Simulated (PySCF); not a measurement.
Cm⁵⁴⁺: ionisation energy

Cm⁵⁴⁺ [Kr] 4d6 [4d3/2^4 4d5/2^2, M_J = 4] → Cm⁵⁵⁺ [Kr] 4d5 [4d3/2^4 4d5/2^1, M_J = 5/2], as a difference of total energies. Calculation: PySCF 2.14, in an even-tempered Gaussian basis (16 s from 8.6 bohr⁻², ratio 2.8; 14 p from 11 bohr⁻², ratio 2.8; 9 d from 11 bohr⁻², ratio 2.8; 3 f from 45 bohr⁻², ratio 3); the two-component X2C-1e Hamiltonian. Correlated levels: [Ar] 3d10 frozen; the 90 highest virtual spinors dropped. "Screened" scales the spin-orbit matrix elements by Boettger's factors to mimic the two-electron term; Breit and QED terms are absent.

```
                    method  ionisation energy (eV)
           GHF (spin-free)                  3304.0
          GMP2 (spin-free)                  3304.3
 GHF (screened spin-orbit)                  3283.7
GMP2 (screened spin-orbit)                  3283.4
```

Breit and QED terms and the two-electron picture change are absent.

The spin-free rows relax to the high-spin LS determinant and lack the spin-orbit shift.

The labels give the starting determinants; with spin-orbit coupling the two ends relaxed to ⟨J²⟩ = 20.00, ⟨L²⟩ = 13.87, ⟨S²⟩ = 2.89 and ⟨J²⟩ = 8.75, ⟨L²⟩ = 7.27, ⟨S²⟩ = 2.80.

For comparison: 3284 ± 5 eV (theoretical estimate listed by NIST; NIST Atomic Spectra Database, ionization energies).
